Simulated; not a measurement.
One change: `C=C[B](C)[InH2]` becomes `C[BH][InH2]`.

PBE0-D4/def2-TZVP geometries, multiplicity 1. Each molecule was computed in one conformer, which needn't be the lowest.

Elements past krypton have def2 core potentials.

| property | `C=C[B](C)[InH2]` |
| --- | --- |
| ideal-gas entropy at 298 K and 1 bar (rigid rotor, harmonic PBE0-D4/def2-TZVP) / J/(mol·K) | 400 |
| size of the dipole moment (PBE/def2-TZVPP) / D | 2.17 |
| zero-point energy (PBE0-D4/def2-TZVP) / kJ/mol | 246.3 |
| LUMO energy (PBE0/def2-TZVPP) / eV | -2.01 |
| size of the dipole moment (B3LYP/def2-TZVPP) / D | 2.20 |
| HOMO–LUMO gap (PBE/def2-TZVPP) / eV | 2.66 |

Give the same properties after the change, and the shifts. (An estimate is asked.)

The program gave:
| property | `C[BH][InH2]` | shift |
| --- | --- | --- |
| ideal-gas entropy at 298 K and 1 bar (rigid rotor, harmonic PBE0-D4/def2-TZVP) / J/(mol·K) | 330 | -70 |
| size of the dipole moment (PBE/def2-TZVPP) / D | 1.69 | -0.48 |
| zero-point energy (PBE0-D4/def2-TZVP) / kJ/mol | 155.6 | -90.7 |
| LUMO energy (PBE0/def2-TZVPP) / eV | -1.64 | 0.37 |
| size of the dipole moment (B3LYP/def2-TZVPP) / D | 1.70 | -0.50 |
| HOMO–LUMO gap (PBE/def2-TZVPP) / eV | 3.20 | 0.54 |

With PBE0 the HOMO falls by 0.22 eV and the LUMO rises by 0.37 eV, so the gap widens by about 0.59 eV. PBE moves the HOMO by -0.20 eV and ωB97M-V by -0.23 eV. The zero-point energy changes by -90.7 kJ/mol with -12 modes. Dipoles are sizes alone; their direction can turn. Modes under 60 cm⁻¹, often nearly free rotors, make the harmonic entropy too high.

B3LYP here is the variant with VWN-RPA as its local correlation; programs differ in this.

Wall times of runs on species here (9 to 13 atoms): PBE0-D4/def2-TZVPP single point (2 runs), 1.4 to 2.4 s each; B97M-V/def2-TZVPP single point (2 runs), 3.5 to 9 s each; wB97M-V/def2-TZVPP single point (2 runs), 5.5 to 11 s each; PBE0-D4/def2-TZVP relaxation (2 runs), 50 to 64 s each; PBE0-D4/def2-TZVP vibrational analysis (2 runs), 91 to 99 s each. They ran on 2 to 4 threads of AMD EPYC 9R45 or Arm Neoverse V2. The hosts were shared, and the program was a development build.
